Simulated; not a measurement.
Geometry optimisation, DFT PBE, scalar-relativistic, plane waves, PAW.

The input (input.yaml):

```yaml
accuracy: low
crystal:
  lattice:
    - [7.67918, 0.0, 0.0]
    - [0.0, 7.67918, 0.0]
    - [0.0, 0.0, 19.219735]
  atoms:
    - { symbol: H, position: [0.409392, 0.0, 0.0520299] }
    - { symbol: H, position: [0.090608, 0.0, 0.0520299] }
    - { symbol: H, position: [0.909392, 0.0, 0.0520299] }
    - { symbol: H, position: [0.590608, 0.0, 0.0520299] }
    - { symbol: H, position: [0.409392, 0.5, 0.0520299] }
    - { symbol: H, position: [0.090608, 0.5, 0.0520299] }
    - { symbol: H, position: [0.909392, 0.5, 0.0520299] }
    - { symbol: H, position: [0.590608, 0.5, 0.0520299] }
    - { symbol: Si, position: [0.25, 0.0, 0.0970617] }
    - { symbol: Si, position: [0.75, 0.0, 0.0970617] }
    - { symbol: Si, position: [0.25, 0.5, 0.0970617] }
    - { symbol: Si, position: [0.75, 0.5, 0.0970617] }
    - { symbol: Si, position: [0.25, 0.25, 0.1676922] }
    - { symbol: Si, position: [0.75, 0.25, 0.1676922] }
    - { symbol: Si, position: [0.25, 0.75, 0.1676922] }
    - { symbol: Si, position: [0.75, 0.75, 0.1676922] }
    - { symbol: Si, position: [0.0, 0.25, 0.2383227] }
    - { symbol: Si, position: [0.5, 0.25, 0.2383227] }
    - { symbol: Si, position: [0.0, 0.75, 0.2383227] }
    - { symbol: Si, position: [0.5, 0.75, 0.2383227] }
    - { symbol: Si, position: [0.0, 0.0, 0.3089533] }
    - { symbol: Si, position: [0.5, 0.0, 0.3089533] }
    - { symbol: Si, position: [0.0, 0.5, 0.3089533] }
    - { symbol: Si, position: [0.5, 0.5, 0.3089533] }
    - { symbol: Si, position: [0.25, 0.0969069, 0.3743808] }
    - { symbol: Si, position: [0.75, 0.0969069, 0.3743808] }
    - { symbol: Si, position: [0.25, 0.4030931, 0.3743808] }
    - { symbol: Si, position: [0.75, 0.4030931, 0.3743808] }
    - { symbol: Cl, position: [0.75, -0.0012422, 0.4797015] }
    - { symbol: Cl, position: [0.25, 0.5012422, 0.4797015] }
    - { symbol: Cl, position: [0.75, 0.5012422, 0.4797015] }
    - { symbol: Br, position: [0.7415086, 0.4890619, 0.5978092] }
basis:
  ecutwfc: 420.0
kpoints:
  mp_grid: { grid: [1, 1, 1] }
hamiltonian:
  xc: pbe
  pseudopotentials: { kind: paw, paw: { folder: soft_1 } }
scf:
  occupations: { method: fermi_dirac, width: 0.02 }
  lower_state_search: "off"
relax:
  f_tol: 0.08
  max_steps: 25
  adjacent_minimum: "off"
  constraints: [{ sites: [0, 1, 2, 3, 4, 5, 6, 7, 8, 9, 10, 11] }]
```

Launched with:

```bash
$ dft run input.yaml --threads 1 --pin off --max-ram 3072MiB --backend cpu --events-out ev --progress --plain --runs-dir out
```

Where does it end, and by what steps?

The run converged. The force dipped under the threshold on the way, but the program's further checks kept it going. Limits of this set-up: coarse k mesh, slab without dipole correction, open-shell adsorbate without spin, low accuracy level. After 12 steps the energy has fallen by 1.586 eV; Br32 moved furthest, 1.32 Å. Parted: Cl31–Br32 (2.27 → 3.44 Å).

| step | energy less start (eV) | largest force component (eV/Å) | accepted |
| --- | --- | --- | --- |
| 0 | 0.0000 | 2.396 | yes |
| 1 | -0.9210 | 1.516 | yes |
| 2 | -1.2112 | 0.978 | yes |
| 3 | -1.3948 | 0.390 | yes |
| 4 | -1.4864 | 0.296 | yes |
| 5 | -1.5246 | 0.273 | yes |
| 6 | -1.5398 | 0.167 | yes |
| 7 | -1.5485 | 0.197 | yes |
| 8 | -1.5600 | 0.095 | yes |
| 9 | -1.5673 | 0.032 | yes |
| 10 | -1.5725 | 0.054 | yes |
| 11 | -1.5783 | 0.039 | yes |
| 12 | -1.5855 | 0.033 | yes |

```xyz
32
Lattice="7.6792 0.0000 0.0000 0.0000 7.6792 0.0000 0.0000 0.0000 19.2197" Properties=species:S:1:pos:R:3
H 3.144 0.000 1.000
H 0.696 0.000 1.000
H 6.983 0.000 1.000
H 4.535 0.000 1.000
H 3.144 3.840 1.000
H 0.696 3.840 1.000
H 6.983 3.840 1.000
H 4.535 3.840 1.000
Si 1.920 0.000 1.865
Si 5.759 0.000 1.865
Si 1.920 3.840 1.865
Si 5.759 3.840 1.865
Si 1.942 1.919 3.158
Si 5.783 1.916 3.137
Si 1.913 5.768 3.251
Si 5.753 5.754 3.218
Si 0.021 1.935 4.424
Si 3.864 1.943 4.412
Si -0.025 5.753 4.595
Si 3.849 5.754 4.593
Si -0.116 0.037 5.858
Si 3.908 0.047 5.838
Si -0.046 3.790 5.856
Si 3.861 3.791 5.856
Si 1.895 0.878 6.377
Si 5.730 0.771 7.122
Si 1.906 3.169 6.948
Si 5.746 3.201 7.084
Cl 5.732 0.047 9.050
Cl 1.934 3.304 9.009
Cl 5.766 3.930 9.011
Br 5.442 4.724 12.345
```

Time of the run: 3.2 min on 1 thread of Arm Neoverse V1, with other jobs on the host, peak memory 0.79 GiB.
